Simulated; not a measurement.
Consider the hydrogenolysis of a B–F bond: `CN(C)BF` + H₂ → `BN(C)C` + H–F.

Computed with an electronic-structure code on PBE0-D4/def2-TZVP structures; ΔE is electronic, products minus reactants. CCSD(T)/CBS adds triple-zeta CCSD(T) − MP2 to the extrapolated MP2 energy (def2 sets, frozen cores). This one scheme is used for every species. DFT in def2-TZVPP. Each species was taken in one conformer, which may not be the lowest.

```tsv
species	revPBE energy (Eh)
`CN(C)BF`	-259.97590
H₂	-1.17659
`BN(C)C`	-160.65366
H–F	-100.45745
```

**Question.** Work out ΔE.

**Answer.** ΔE = (-160.65366) + (-100.45745) − (-259.97590) − (-1.17659) = 0.04138 Eh = +1.13 eV. CCSD(T)/CBS gives +1.12 eV.

Largest T1 diagnostic among the species: 0.012.

Leaving LDA and LC-ωPBE aside and taking each functional with its dispersion term where it has one, the values, not all of them listed here, spread over 0.12 eV, from HSE06-D4 to B97M-V. LDA lies +0.07 eV from PBE without D4. At CCSD(T), def2-SVP lies +0.19 eV from the extrapolated value and def2-TZVPP +0.02 eV. From r2SCAN to r2SCAN0 (25 % exact exchange), in def2-TZVPP and without D4, ΔE moves by −0.04 eV.

Wall-clock times of runs on species here (2 to 12 atoms): PBE0-D4/def2-TZVPP single point (4 runs), 0.05 to 6 s each; PBE0-D4/def2-TZVP vibrational analysis (4 runs), 0.15 s to 5 min each. They ran on 2 to 4 threads of Intel Xeon 6975P-C (where recorded). Some hosts were shared, so the times are rough. The program was a development build.
